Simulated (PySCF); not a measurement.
# Telling isomers of C₄H₁₆N₂Si₂ apart by NMR

- geometry: GFN2-xTB
- NMR shieldings at PBE0/pcSseg-1/GIAO
- run in PySCF 2.14
- rapidly exchanging positions averaged, non-relativistic, single conformer, isolated molecule

Chemical shifts δ = σref − σ; $^{1}$H (31.72 ppm), $^{13}$C (186.93 ppm) vs TMS, all at this level. Where no couplings were computed, multiplicities follow the n + 1 count of equivalent neighbours, and m marks all less simple cases (inequivalent or close neighbours, rings, F or P nearby). Shifts are as computed. Against solution values, carbons near 30 ppm lie about +3 ppm off and those near 130 ppm about +5 ppm. Of 1309 compounds with measured shifts, 239 miss one by over three times the rms of a fit or turn the order of signals round; such compounds aren't used in these exercises.

(1) Tabulate the signals of `CN(C)[SiH]([SiH3])N(C)C`, `CN(C)[Si@@H](C)N(C)[SiH3]` and their relative energies.

(2) What is the quickest way to tell CN(C)[SiH]([SiH3])N(C)C from CN(C)[Si@@H](C)N(C)[SiH3]?

Answers

(1) 
```json
{"SMILES": "CN(C)[SiH]([SiH3])N(C)C", "carbon types": "4×CH3", "δC": "39.5", "δH": "5.17 (q, 1H), 3.23 (d, 3H), 2.56 (s, 12H)", "E rel. (kcal/mol)": "26.1"}
{"SMILES": "CN(C)[Si@@H](C)N(C)[SiH3]", "carbon types": "4×CH3", "δC": "38.7, 31.8, -2.5", "δH": "4.96 (q, 1H), 4.65 (s, 3H), 2.71 (s, 3H), 2.55 (s, 6H), 0.14 (d, 3H)", "E rel. (kcal/mol)": "0.0"}
```

Energies are electronic energies at PBE0/pcSseg-1 on these geometries, without zero-point or thermal terms, each for the one conformer computed, which needn't be the lowest.

(2) Count the carbon signals: 1 against 3. The first has a methyl carbon bonded to N (CH3) at 39.5 ppm, the second a methyl carbon bonded to Si (CH3) at -2.5 ppm. Their most deshielded carbons lie at 39.5 and 38.7 ppm.

Of two timed runs behind this (PBE0/pcSseg-1 NMR shielding; inputs of 24 atoms), the shorter took 92 s of wall time and the longer 1.8 min, on one thread of Arm Neoverse N1. The hosts were shared with other jobs, which can slow a run.
